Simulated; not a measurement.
The numbers below are computed, except where a source is named.
Charge is removed step by step from the 7s1/2 level of Md, starting from [Rn] 5f13 7s2. Level of theory: Dirac Kohn-Sham, BLYP, spin-unpolarised, spherical densities, point nucleus; open shells are shared between the two j in proportion to 2j + 1 (a radial shooting solver on a logarithmic mesh with Libxc functionals).

| removed (e) | E - E(0) (eV) | eigenvalue (eV) | E minus straight line (eV) |
|---|---|---|---|
| 0 | 0.000 | -4.036 | 0.000 |
| 0.1 | 0.430 | -4.570 | -0.253 |
| 0.2 | 0.914 | -5.114 | -0.453 |
| 0.3 | 1.453 | -5.668 | -0.598 |
| 0.4 | 2.048 | -6.231 | -0.687 |
| 0.5 | 2.700 | -6.802 | -0.719 |
| 0.6 | 3.409 | -7.382 | -0.693 |
| 0.7 | 4.176 | -7.970 | -0.609 |
| 0.8 | 5.003 | -8.565 | -0.466 |
| 0.9 | 5.890 | -9.168 | -0.264 |
| 1 | 6.837 | -9.778 | 0.000 |

Removing the whole electron costs 6.837 eV by Delta-SCF, against 4.036 eV from minus the eigenvalue at the starting occupation. Slater's transition state (half an electron removed) gives 6.802 eV. Integrating minus the eigenvalue over the occupation (Janak's theorem) gives 6.837 eV. The mean slope of the eigenvalue, de/dn, is 5.74 eV per electron. Ionisation energy of Md in the NIST Atomic Spectra Database: 6.6 eV (semi-empirical).

Beside tabulated values, note that spin-unpolarised runs miss the spin-polarisation part of the exchange energy of open shells.

Run times: 11 timed runs behind this needed 0.28 to 0.31 s of wall time each (median 0.3 s), on one thread (processor not recorded).
